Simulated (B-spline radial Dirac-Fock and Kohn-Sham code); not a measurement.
Model: ΔSCF Dirac-Fock with Breit, self-energy and vacuum polarisation, finite nucleus, configuration average. Program: a radial B-spline solver. Free neutral atoms.

Task: Order these X-ray lines by photon energy, lowest first.
A. At Mζ1
B. I Lβ3
C. Sb Lγ1
D. K Kα2
E. Cf Mα1
F. Nb Lγ2

Result: A (2023.9 eV), F (2667.4 eV), D (3310.9 eV), E (3726.9 eV), B (4317.2 eV), C (4349.8 eV).

Values without a named source are computed, but for edge energies of neutral atoms, which are taken from tables.
